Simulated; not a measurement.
Li, charge -1, singlet (a gas-phase anion, which may not be bound at this level).

Input for the program:
Input:
```yaml
crystal:
  periodic: [false, false, false]
  atoms:
    - {symbol: Li, position_ang: [0.00000000, 0.00000000, 0.00000000]}
basis:
  gaussian:
    orbitals: 6-31G*
hamiltonian:
  xc: revpbe
total_charge: -1
```

Q: Predict the total energy from REVPBE/6-31G*.

A: -7.490664 Ha

Q: Give the number of basis functions at the level REVPBE/6-31G*.

A: 15

A gas-phase anion may not be bound at this level; its values then depend on the basis.
